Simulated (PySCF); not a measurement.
## Structure from NMR data

The spectra below were simulated for a compound C$_{2}$H$_{7}$F$_{3}$OSi$_{2}$.

1H NMR (400 MHz, computed): δ 5.32 (m, 1H), 3.94 (s, 3H), 3.47 (d, 3H).

13C{1H} NMR (computed): δ 140.2 (C), 56.4 (CH3).

Single conformer, gas phase, one averaged value for each set of equivalent atoms, relativity neglected. NMR shieldings at PBE0/pcSseg-1/GIAO; GFN2-xTB geometry; PySCF 2.14.

δ = σ(ref) − σ, references computed at the same level: 1H (σref 31.72), 13C (σref 186.93) against TMS.

**Question.** Choose the structure that fits.
A. CO[Si@@H]([SiH3])C(F)(F)F
B. FC(F)(F)CO[SiH2][SiH3]
C. FC(F)(F)[SiH2]OC[SiH3]
D. F[Si](F)(F)OCC[SiH3]

**Answer.** A. 

1. Rings plus π bonds: 0.
2. 2 carbon signals for 2 carbons: no two carbons are equivalent.
3. Carbon types of the structure: 1 × C, 1 × CH3, leaving 4 H on heteroatoms.
4. δC 140.2: CF3 carbon; 3 electronegative neighbours deshield it.
5. δC 56.4: methyl carbon bonded to O; the inductive effect lowers its shielding.
6. δH 5.32: hydrogen on a silicon bonded to C, O, Si.
7. δH 3.94: hydrogen on a methyl carbon bonded to O; its carbon carries O, hence the downfield position.
8. δH 3.47: hydrogen on a silicon bonded to Si.

The others: FC(F)(F)CO[SiH2][SiH3] has carbons computed at 134.2, 69.4, with a different DEPT pattern; F[Si](F)(F)OCC[SiH3] has carbons computed at 67.0, 15.6, with a different DEPT pattern; FC(F)(F)[SiH2]OC[SiH3] has carbons computed at 136.9, 54.7, with a different DEPT pattern.

Splittings by 19F in the carbon and heteronuclear signals aren't shown, as no couplings were computed. Shifts are as computed. Against solution values, carbons near 30 ppm lie about +3 ppm off and those near 130 ppm about +5 ppm. Of 1211 compounds with measured shifts, 218 miss one by over three times the rms of a fit or turn the order of signals round; such compounds aren't used in these exercises. Multiplicities follow the n + 1 count of equivalent neighbours, as no J values were calculated; m marks all less simple cases, F and P coupling included.

Run times: 4 timed runs behind this (PBE0/pcSseg-1 NMR shielding; inputs of 15 atoms) needed 18 to 48 s of wall time each, on one thread of various AMD EPYC, Arm Neoverse and Intel Xeon processors. The hosts were shared with other jobs, which can slow a run.
